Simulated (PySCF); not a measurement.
**Shieldings and the share of exact exchange**

Molecule: SMILES [AsH3+][AlH3-], AlAsH₆.

Cartesian coordinates in Å; atom numbers follow the order of the lines, from 1:
```xyz
8

Al   -1.5193    0.1465   -0.0363
As    1.0937   -0.1133    0.0213
H    -1.7819   -0.8969   -1.2215
H    -1.5071    1.7112   -0.3772
H    -1.7909   -0.3121    1.4729
H     1.7376   -1.4293    0.3900
H     1.9038    0.7680    0.9427
H     1.8823    0.1447   -1.2410
```

GIAO shieldings (ppm, equivalent atoms averaged) in PySCF 2.14.0 with density-fitted response routines on the PBE0-D3(BJ)/def2-SVP geometry, basis pcSseg-2, gas phase, non-relativistic:

```tsv
functional	exact exchange (%)	σ(Al1)	σ(As2)
BLYP	0	420.4	1680.3
BP86	0	427.3	1711.7
PBE	0	428.0	1725.4
B3LYP	20	431.9	1718.0
mPW1PW91	25	442.1	1755.3
BHandHLYP	50	448.8	1769.2
HF	100	481.8	1844.5
```

**Question.** Fit each shielding as a line in the percentage of exact exchange.

**Answer.** σ(Al1) = 424.5 + 0.56 x (rms 3.4 ppm); σ(As2) = 1705.0 + 1.38 x (rms 14.9 ppm). The functionals also differ in their semilocal parts, which the line can't hold; Hartree–Fock has no correlation at all.

**Question.** What does the line predict for PBE0 (25 %), and what does the run give?

**Answer.** σ(Al1): 438.5 predicted, 442.5 computed; σ(As2): 1739.5 predicted, 1767.1 computed ppm.

Run times: 8 timed runs behind this (inputs of 8 atoms) took 7.4 to 16 s of wall time each (median 11 s), on one thread of Arm Neoverse V1 or Arm Neoverse V2 (where recorded). Of these: HF/pcSseg-2 NMR shielding, 7.4 s; PBE0/pcSseg-2 NMR shielding, 11 s; PBE/pcSseg-2 NMR shielding, 15 s; BP86/pcSseg-2 NMR shielding, 16 s. This isn't a like-for-like benchmark. Some hosts were shared with other jobs.
